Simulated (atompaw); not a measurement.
Pu (Z = 94): PAW (atompaw) pseudisation with LDA (PW92), scalar-relativistic reference atom.

```json
{
 "Element": "Pu (Z = 94)",
 "Generator": "atompaw 4.2.0.5",
 "Type": "PAW",
 "Functional": "LDA (PW92)",
 "Relativity": "scalar-relativistic",
 "Frozen core": "[Rn]",
 "Valence charge": "8",
 "Reference configuration": "5f6 6d0 7s1 7p1",
 "Partial waves": "7s (bound): rc 3.00 bohr; 7s channel at 2.95 Ry: rc 3.00 bohr; 7p (bound): rc 3.00 bohr; 7p channel at 0.3 Ry: rc 3.00 bohr; 6d (bound, empty): rc 2.60 bohr; 6d channel at 0.25 Ry: rc 2.60 bohr; 5f (bound): rc 1.85 bohr; 5f channel at 1.95 Ry: rc 1.85 bohr",
 "Local potential": "vpsmatchnc scheme with l = 4 at -0.5 Ry, radius 2.00 bohr",
 "Core correction": "smooth core density matched at 3.00 bohr",
 "Augmentation charge": "sinc compensation charge, radius 2.90 bohr; PAW radius 3.00 bohr; waves and projectors: custom rrkj gramschmidtortho"
}
```

All-electron outer shells of the reference configuration (LDA (PW92), scalar-relativistic, ld1.x):

```
shell  level (eV)  outermost node (bohr)  outermost maximum (bohr)
   6s      -50.82                   0.75                      1.29
   6p      -24.10                   0.85                      1.56
   7s       -5.02                   1.69                      3.38
   5f       -3.64                   0.42                      0.99
   6d       -2.65                   1.03                      2.42
   7p       -1.75                   2.17                      4.99
```

Does the generator finish with these settings?

No. atompaw 4.2.0.5 stopped with "atompaw: The overlap operator has at least one negative eigenvalue!": the overlap operator built from these waves and projectors is not positive definite.

Timing: the atompaw run behind this lasted 25 s of wall time on one thread (processor not recorded).
